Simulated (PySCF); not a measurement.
Spectrum to structure. Theory: TDDFT PBE0/def2-SVPD, vertical, gas phase, core orbitals frozen in the response in PySCF 2.14.0, density-fitted response routines. Geometries: GFN2-xTB, one conformer each.

```
state  ν̃ (cm⁻¹)      f  main configurations (H = HOMO, L = LUMO)
   S1      32870  0.050                    H-1→L (48%), H→L (44%)
   S2      35140  0.139       H→L (52%), H-1→L (30%), H-2→L (13%)
   S3      38390  0.030     H-2→L (64%), H→L+1 (21%), H-1→L (10%)
   S4      47310  0.267    H→L+1 (56%), H-2→L+1 (10%), H-1→L (9%)
   S5      48030  0.014                H-1→L+1 (80%), H-3→L (12%)
   S6      51320  0.015                H→L+2 (77%), H-2→L+1 (10%)
```

Orbital energies (eV): HOMO-3 -9.22, HOMO-2 -7.74, HOMO-1 -7.34, HOMO -6.77, LUMO -1.83, LUMO+1 -0.33, LUMO+2 0.68.

Problem. Which structure fits? All have the formula C8H9N.
A. `C=C1C[C@H](CC#N)C1=C`
B. `c1(N2CC2)ccccc1`
C. `[H]/N=C/c1ccccc1C`
D. `C=CCC1=CC=NC=C1`
E. `[H]/N=C\C1=CC=CC=CC1`

Solution. E. Its S1, at 4.08 eV, is the lowest among the candidates; the nearest of the others has S1 at 4.39 eV. S1 is HOMO-1→LUMO (48%), HOMO→LUMO (44%). Löwdin shares by element: HOMO carbon 56% or more (atoms not listed hold the other 44%); LUMO carbon 41% or more, nitrogen 14% (atoms not listed hold the other 45%). At the same level the other candidates give, for their lowest levels:
- `C=CCc1ccncc1`: 4.87 eV (f 0.006); 5.11 eV (f 0.000); 5.59 eV (f 0.022); 5.98 eV (f 0.077); 6.35 eV (f 0.011); T1 4.19 eV; HOMO -7.29, LUMO -0.84 eV
- `c1ccc(N2CC2)cc1`: 4.88 eV (f 0.024); 5.47 eV (f 0.238); 6.01 eV (f 0.013); 6.27 eV (f 0.000); 6.45 eV (f 0.020); T1 3.90 eV; HOMO -6.05, LUMO -0.12 eV
- `C=C1C[C@H](CC#N)C1=C`: 5.20 eV (f 0.271); 6.29 eV (f 0.008); 6.42 eV (f 0.003); 6.59 eV (f 0.005); 6.73 eV (f 0.050); T1 2.90 eV; HOMO -6.95, LUMO -1.44 eV
- `[H]/N=C/c1ccccc1C`: 4.39 eV (f 0.001); 4.72 eV (f 0.036); 5.06 eV (f 0.261); 6.19 eV (f 0.178); 6.30 eV (f 0.000); T1 3.33 eV; HOMO -7.04, LUMO -1.45 eV

The values belong to the conformer `[H]/[N:1]=[CH:2]\[C:3]1=[CH:4][CH:5]=[CH:6][CH:7]=[CH:8][CH2:9]1`: N1–C2–C3–C4 -167°.
Triplets come from the Tamm–Dancoff approximation.

Time and hardware: 5 timed runs behind this (TDDFT PBE0/def2-SVPD; inputs of 18 atoms) took 56 s to 2.6 min of wall time each (median 64 s), on one thread of various Arm Neoverse and Intel Xeon processors. The hosts were shared, so the times are rough.
